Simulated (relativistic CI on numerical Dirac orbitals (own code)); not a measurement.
## Electric-dipole lines of Ac¹⁰⁺

Method of calculation: Dirac-Coulomb-Breit CI, separate exchange-only KLI orbitals for each configuration, a model potential for QED, unscaled Slater integrals (own radial code, finite nucleus).

Configuration list (outside the closed core [Xe] 4f14): 5d10 6s, 5d10 6p, 5d10 6d, 5d10 5f, 5d9 6s2, 5d10 6f, 5d9 6s 5f, 5d10 6g, 5d10 7s, 5d9 6s 6p, 5d10 7p, 5d9 6s 5g. Double excitations out of closed p, d and f shells are left out; levels of such configurations are missing from the list, as are those of other unlisted configurations, and high levels can miss mixing partners.

```
λ vac (nm)                    Lower                    Upper   A (s⁻¹)        gf  Branching (%)
    10.755       5d10 6s 2S_1/2 [1]   5d9 6s 5f 2P°_3/2 [78]  3.45e+12  2.39e+01           99.9
    10.761       5d10 6s 2S_1/2 [1]   5d9 6s 5f 2P°_1/2 [77]  3.43e+12  1.19e+01          100.0
    16.499      5d10 5f 2F°_5/2 [4]      5d10 6g 2G_7/2 [76]  5.46e+10  1.78e+00           73.7
    16.631      5d10 5f 2F°_7/2 [5]      5d10 6g 2G_9/2 [75]  5.56e+10  2.31e+00           76.1
    21.395  5d9 6s 5f 4H°_11/2 [39]   5d9 6s 5g 4I_13/2 [83]  1.20e+11  1.15e+01           93.5
    21.421   5d9 6s 5f 4H°_9/2 [41]   5d9 6s 5g 4I_11/2 [85]  9.96e+10  8.22e+00           78.9
    21.428  5d9 6s 5f 4H°_13/2 [36]   5d9 6s 5g 4I_15/2 [81]  1.31e+11  1.44e+01          100.0
    21.691  5d9 6s 5f 2H°_11/2 [66]  5d9 6s 5g 2I_13/2 [107]  1.25e+11  1.23e+01           98.5
    21.722  5d9 6s 5f 2H°_11/2 [47]   5d9 6s 5g 2I_13/2 [94]  8.69e+10  8.60e+00           69.9
    21.862   5d9 6s 5f 2G°_9/2 [49]   5d9 6s 5g 2H_11/2 [95]  1.06e+11  9.11e+00           86.9
    32.934      5d10 6p 2P°_1/2 [2]       5d10 6d 2D_3/2 [7]  4.35e+10  2.83e+00           84.5
    38.239       5d9 6s2 2D_5/2 [6]   5d9 6s 6p 2D°_5/2 [30]  4.20e+10  5.52e+00           98.8
    38.512       5d9 6s2 2D_3/2 [9]   5d9 6s 6p 2D°_3/2 [59]  3.15e+10  2.80e+00           70.2
    39.455       5d9 6s2 2D_3/2 [9]   5d9 6s 6p 2F°_5/2 [54]  3.38e+10  4.73e+00           96.1
    39.677       5d9 6s2 2D_5/2 [6]   5d9 6s 6p 2F°_7/2 [27]  3.63e+10  6.86e+00           99.4
    39.728       5d9 6s2 2D_5/2 [6]   5d9 6s 6p 2P°_3/2 [26]  3.48e+10  3.29e+00           52.0
    39.799       5d10 6d 2D_3/2 [7]     5d10 6f 2F°_5/2 [38]  3.91e+10  5.58e+00            n/a
    41.732       5d10 6d 2D_5/2 [8]     5d10 6f 2F°_7/2 [40]  3.91e+10  8.17e+00            n/a
    42.601      5d10 6p 2P°_3/2 [3]       5d10 6d 2D_5/2 [8]  2.98e+10  4.86e+00           87.0
    43.307       5d10 6s 2S_1/2 [1]      5d10 6p 2P°_3/2 [3]  1.34e+10  1.51e+00          100.0
```

Terms are leading LS components. Brackets give the number of a level in order of energy, since labels repeat. The list gives strong lines, with weight on those to low levels, without lines whose two gauges differ by over a factor of 2.5. Levels whose partners in the same complex of configurations lie outside the list can be far off, and so can their lines. Rates are taken at the computed energies, electric ones in the length gauge.

At this charge transitions that keep the count of f electrons are usually good to a few per cent. Levels and lines within the n = 5 or 6 shells can be off by up to 10 % or somewhat more, and those that change n by about 2 %, since core polarisation is missing. Levels that differ in their count of f electrons can be misplaced by several ten thousand cm⁻¹, since the correlation energy of f electrons is missing or only estimated; rates across such gaps can be off by orders of magnitude.

LS names give the leading component of a level, which can be under half, so a name can repeat, a term be missing and a line seem to break the LS rules.

The calculation behind this took 1.3 s (wall time) on one thread of Intel Xeon Platinum 8375C (Ice Lake). The host was shared with other jobs.
